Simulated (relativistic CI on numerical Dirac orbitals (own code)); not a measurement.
Radial Dirac CI calculation of Am.

Command:

```sh
python run_levels.py task.json out
```

Input:

```
atom Am  Z=95  charge=0  electrons=95
nucleus A=243  rms_radius_fm=5.9048
hamiltonian dirac-coulomb  breit=on  qed=on  c_scale=1
orbitals kli  potential=per-configuration
slater_scale 1
correlation none
mixing on
grid step=0.0125 r_max=323.6
scf mixing=1.8 start=green max_iterations=56 tolerance=2e-08 node_fill=0.05
configurations
  [Rn] 5f7 7s2
end
```

Output:

```
SCF 1: [Rn] 5f7 7s2
 iter      energy (Ha)   residual   last orbital (Ha)
    1    -30462.965260   1.99e+00     -0.23373
    2    -30278.827210   1.05e+01     -0.09369
    3    -30466.200339   1.57e+00     -0.85751
    4    -30480.632239   6.32e-01     -0.34528
    5    -30481.577603   2.71e-01     -0.34786
    6    -30481.578904   2.69e-01     -0.33463
    7    -30481.616549   6.20e-02     -0.24678
    8    -30481.616512   6.05e-02     -0.24879
    9    -30481.616566   6.04e-02     -0.24899
   10    -30481.619786   8.28e-02     -0.22348
   11    -30481.622133   9.56e-02     -0.20906
   12    -30481.621951   1.04e-01     -0.19691
   13    -30481.623785   1.06e-01     -0.19406
   14    -30481.622110   1.03e-01     -0.19878
   15    -30481.411552   1.58e-01     -0.37063
   16    -30481.620572   1.43e-02     -0.35318
   17    -30481.620322   8.80e-03     -0.35225
   18    -30481.619463   7.32e-03     -0.35263
   19    -30481.619992   4.88e-03     -0.35079
   20    -30481.620056   3.39e-03     -0.35079
   21    -30481.619321   1.46e-03     -0.35086
   22    -30481.619134   2.24e-03     -0.35060
   23    -30481.619621   3.24e-04     -0.35068
   24    -30481.619517   6.68e-04     -0.35049
   25    -30481.619738   2.22e-04     -0.35048
   26    -30481.619751   2.61e-04     -0.35049
   27    -30481.619690   1.78e-05     -0.35049
   28    -30481.619686   1.34e-05     -0.35050
   29    -30481.619684   1.63e-05     -0.35049
   30    -30481.619688   2.46e-06     -0.35049
   31    -30481.619687   3.15e-07     -0.35049
   32    -30481.619687   1.42e-07     -0.35049
   33    -30481.619687   8.93e-08     -0.35049
   34    -30481.619687   3.34e-08     -0.35049
   35    -30481.619687   3.13e-09     -0.35049
orbital energies (Ha): 5d3/2 -4.4725  5d5/2 -4.1073  6s -2.0619  6p1/2 -1.3457  6p3/2 -0.9573  7s -0.3505  5f5/2 -0.3210  5f7/2 -0.2797
configuration averages (Ha): Dirac-Coulomb, Breit, QED
  5f7                         -30481.619687   42.281216   29.957479
levels: no., configuration, term, J, E (cm-1), weight
   1 5f7                    8S*  7/2              0.0  0.88
   2 5f7                    6P*  7/2          21212.5  0.32
   3 5f7                    6P*  5/2          23043.3  0.58
   4 5f7                    6I*  7/2          24157.3  0.63
   5 5f7                    6P*  3/2          24541.9  0.71
   6 5f7                    6I*  9/2          25471.9  0.73
   7 5f7                    6I*  17/2         26649.5  0.81
   8 5f7                    6I*  11/2         26674.1  0.83
   9 5f7                    6I*  13/2         27355.0  0.86
  10 5f7                    6I*  15/2         27559.1  0.87
  11 5f7                    6D*  9/2          28948.1  0.66
  12 5f7                    6D*  7/2          31166.7  0.48
  13 5f7                    6D*  1/2          31660.2  0.94
  14 5f7                    6D*  3/2          32312.1  0.67
lowest total energy -30409.696738 Ha
end: converged
```

Against the reference input this run has: SCF mixing 1.8. The reference run ends at -30409.696738 Ha with Breit and QED terms. The iteration limit was 56 against 150. The change (SCF mixing 1.8) leaves the energy and the levels as they were.

With so few configurations and no correlation, terms lie too far apart (by 10 to 50 % or more near neutrality), their order can be wrong, and levels of other configurations are missing. Terms and fine structure of an open d or f shell near neutrality can be off by tens of per cent either way.
